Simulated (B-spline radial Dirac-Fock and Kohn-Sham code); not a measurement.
Compton profile of Es

System: the Es atom, configuration [Rn] 5f9 6d2 7s2 (an excited configuration).

Calculated with a radial atomic solver, using the impulse approximation on configuration-average Dirac-Fock orbitals. pz is in atomic units of momentum; subshell profiles are per electron, for a selection of subshells; open shells are spread over both j values by their weights.

```tsv
pz	J total	J 3d3/2	J 4d3/2	J 6d5/2	J 7s1/2
0	13.62	0.0221	0.0523	0.508	1.64
0.1	13.26	0.0221	0.0523	0.508	1.46
0.15	12.85	0.0221	0.0523	0.508	1.27
0.21	12.28	0.0221	0.0523	0.507	0.999
0.31	11.35	0.0221	0.0523	0.500	0.575
0.46	10.34	0.0221	0.0523	0.466	0.194
0.67	9.493	0.0221	0.0523	0.368	0.0641
0.97	8.394	0.0221	0.0523	0.211	0.0567
1.4	6.955	0.0221	0.0523	0.0739	0.0250
2.1	5.615	0.0221	0.0522	0.0106	0.00438
3	4.463	0.0221	0.0519	0.00443	0.00350
4.4	2.955	0.0221	0.0496	0.00282	0.000814
6.5	1.973	0.0220	0.0396	0.000468	0.000425
9.5	1.292	0.0213	0.0193	0.000301	0.000101
14	0.6849	0.0183	0.00395	7.71e-05	5.18e-05
20	0.3491	0.0120	0.00218	2.45e-05	1.15e-05
30	0.1432	0.00410	0.00127	1.50e-05	5.04e-06
43	0.05790	0.000844	0.000298	3.24e-06	1.50e-06
63	0.02045	8.94e-05	3.18e-05	< 1e-6	< 1e-6
92	0.007287	6.60e-06	2.30e-06	< 1e-6	< 1e-6
130	0.002743	< 1e-6	< 1e-6	< 1e-6	< 1e-6
```

J(0) = 13.62. The 7s1/2 subshell gives the largest part, 24 %.

Mean momentum ⟨p⟩ by subshell (a.u.): 1s1/2 129, 2s1/2 45.8, 2p1/2 59.0, 2p3/2 45.1, 3s1/2 22.4, 3p1/2 26.6, 3p3/2 22.4, 3d3/2 26.9, 3d5/2 25.7, 4s1/2 12.0, 4p1/2 13.6, 4p3/2 11.9, 4d3/2 13.4, 4d5/2 12.9, 4f5/2 14.3, 4f7/2 14.0, 5s1/2 6.20, 5p1/2 6.69, 5p3/2 5.88, 5d3/2 6.05, 5d5/2 5.81, 5f5/2 4.90, 5f7/2 4.77, 6s1/2 2.66, 6p1/2 2.70, 6p3/2 2.21, 6d3/2 1.51, 6d5/2 1.41, 7s1/2 0.679.
